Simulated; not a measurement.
Program: an electronic-structure code.

The input (input.yaml):

```yaml
crystal:
  lattice:
    - [0.0, 5.43, 5.43]
    - [5.43, 0.0, 5.43]
    - [5.43, 5.43, 0.0]
  atoms:
    - { symbol: Si, position: [-0.02411108, 0.01812355, 0.03083373] }
    - { symbol: Si, position: [0.13967186, 0.17868719, 0.06929549] }
    - { symbol: Si, position: [0.03643309, -0.03224665, 0.4027029] }
    - { symbol: Si, position: [0.13729324, 0.0212082, 0.62446604] }
    - { symbol: Si, position: [-0.05631493, 0.54184564, -0.05302942] }
    - { symbol: Si, position: [0.08071104, 0.63607215, 0.11489545] }
    - { symbol: Si, position: [0.00599169, 0.43668262, 0.51254756] }
    - { symbol: Si, position: [0.17858121, 0.57479253, 0.57910769] }
    - { symbol: Si, position: [0.50758388, 0.01440401, 0.00245504] }
    - { symbol: Si, position: [0.60472889, 0.0992924, 0.18695529] }
    - { symbol: Si, position: [0.46826961, 0.04470345, 0.54627154] }
    - { symbol: Si, position: [0.67462886, 0.15932328, 0.61756983] }
    - { symbol: Si, position: [0.43090747, 0.47618738, 0.06593788] }
    - { symbol: Si, position: [0.57472388, 0.64117897, 0.12961564] }
    - { symbol: Si, position: [0.56822345, 0.52756282, 0.52023333] }
    - { symbol: Si, position: [0.6545128, 0.64169253, 0.68359091] }
    - { symbol: B, position: [0.79883213, 0.3126959, 0.65709677], spin: 1.0 }
magnetization:
  spin_polarized: true
basis:
  ecutwfc: 420.0
kpoints:
  mp_grid: { grid: [2, 2, 2] }
hamiltonian:
  xc: pbe
scf:
  occupations: { method: fermi_dirac, width: 0.02 }
  lower_state_search: "off"
  max_iter: 78
md:
  timestep: 1.5
  n_steps: 25
  ensemble: nvt_langevin
  temperature: 2100.0
  initial_velocities: zero
  seed: 795827
  pressure: 1.0
```

Launched with:

```bash
$ dft run input.yaml --threads 1 --pin off --max-ram 3072MiB --backend cpu --events-out ev --progress --plain --runs-dir out
```

Task: What does the program answer?

Result: The program refused the input.

```
Error: invalid value for `md.pressure`: only applies to ensemble: npt_langevin — drop it or switch ensemble
```

The PBE dynamics run behind this (17 atoms in its input) lasted 0.03 s of wall time on one thread of Intel Xeon Platinum 8259CL (Skylake/Cascade Lake). The host was shared, and the program was a development build.
